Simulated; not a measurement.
CH4O2SSi can be A, `O[C@@H]1S[Si@@H]1O`, or B, `O=C[SiH](O)S`.

Program: an electronic-structure code. Geometries: PBE0-D4/def2-TZVP. ΔE: electronic, gas phase. CCSD(T)/CBS is the MP2 limit (def2-TZVPP, def2-QZVPP) plus CCSD(T) − MP2 in def2-TZVPP, frozen cores. Functionals use def2-TZVPP. B3LYP here is the variant with VWN-RPA as its local correlation; programs differ in this. One conformer a species, not always the lowest.

Problem. Which is lower in electronic energy at CCSD(T)/CBS, and by how much? (Best estimate.)

Solution. The program gave: B, by 35.8 kJ/mol.

Problem. Give E(B) − E(A) in kJ/mol with B2PLYP, ωB97M-V, PBE0-D4, MP2/def2-TZVPP, r2SCAN-D4, B3LYP, B3LYP-D4. (Best estimate.)

Solution. Computed: B2PLYP -44.0, ωB97M-V -37.2, PBE0-D4 -24.8, MP2/def2-TZVPP -30.3, r2SCAN-D4 -29.2, B3LYP -47.5, B3LYP-D4 -46.4. None reverses the order clearly.

Largest T1 diagnostic: 0.014.

From PBE to PBE0 (25 % exact exchange), in def2-TZVPP and without D4, E(B) − E(A) moves by +3.4 kJ/mol. In def2-TZVPP, CCSD(T) changes the Hartree–Fock value by +27.8 kJ/mol (the triples alone add +3.5 kJ/mol) and MP2 changes it by +39.8 kJ/mol.

Wall-clock times of runs on species here (9 atoms): PBE0-D4/def2-TZVPP single point (2 runs), 2 to 2.7 s each; CCSD(T)/def2-TZVPP single point (2 runs), 59 to 99 s each. They ran on 4 threads of Arm Neoverse V1 or Intel Xeon Platinum 8488C. The hosts were shared with other jobs. The program was a development build.
